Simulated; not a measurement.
Mg3+, configuration 1s1.5 2s2 2p5 3d0.5 (fractional occupations, a model configuration). All-electron calculation, non-relativistic Kohn-Sham, r2SCAN, spin-polarised, spherical densities, point nucleus; open shells are filled with parallel spins first; meta-GGA in the generalised Kohn-Sham scheme. Program: a radial shooting solver on a logarithmic mesh with Libxc functionals.

Normalised radial functions P(r) = r R(r), r in bohr:

| r | 1s down | 2p down | 3d up |
|---|---|---|---|
| 0.005305 | 0.4030 | 0.0017 | 0.0000 |
| 0.007665 | 0.5660 | 0.0034 | 0.0000 |
| 0.01107 | 0.7851 | 0.0070 | 0.0000 |
| 0.016 | 1.0693 | 0.0141 | 0.0000 |
| 0.02293 | 1.4107 | 0.0278 | 0.0000 |
| 0.03314 | 1.8045 | 0.0547 | 0.0001 |
| 0.04788 | 2.1876 | 0.1047 | 0.0004 |
| 0.06862 | 2.4519 | 0.1909 | 0.0011 |
| 0.09915 | 2.4723 | 0.3356 | 0.0028 |
| 0.1433 | 2.1330 | 0.5503 | 0.0073 |
| 0.207 | 1.4737 | 0.8250 | 0.0180 |
| 0.2967 | 0.7591 | 1.0880 | 0.0407 |
| 0.4286 | 0.2534 | 1.2302 | 0.0863 |
| 0.6193 | 0.0460 | 1.1233 | 0.1669 |
| 0.8877 | 0.0038 | 0.7875 | 0.2867 |
| 1.283 | 0.0001 | 0.3795 | 0.4432 |
| 1.853 | 0.0000 | 0.1091 | 0.5965 |
| 2.677 | 0.0000 | 0.0152 | 0.6075 |
| 3.838 | 0.0000 | 0.0008 | 0.4063 |
| 5.545 | 0.0000 | 0.0000 | 0.1399 |
| 8.012 | 0.0000 | 0.0000 | 0.0187 |

1s down: eigenvalue -1369.7 eV, 0 radial nodes, <r> = 0.130 bohr, 90 % of the charge inside 0.231 bohr. 2p down: eigenvalue -109.42 eV, 0 radial nodes, <r> = 0.610 bohr, 90 % of the charge inside 1.02 bohr. 3d up: eigenvalue -19.071 eV, 0 radial nodes, <r> = 2.67 bohr, 90 % of the charge inside 4.09 bohr.

The run behind this took 0.12 s (wall time) on one thread (processor not recorded).
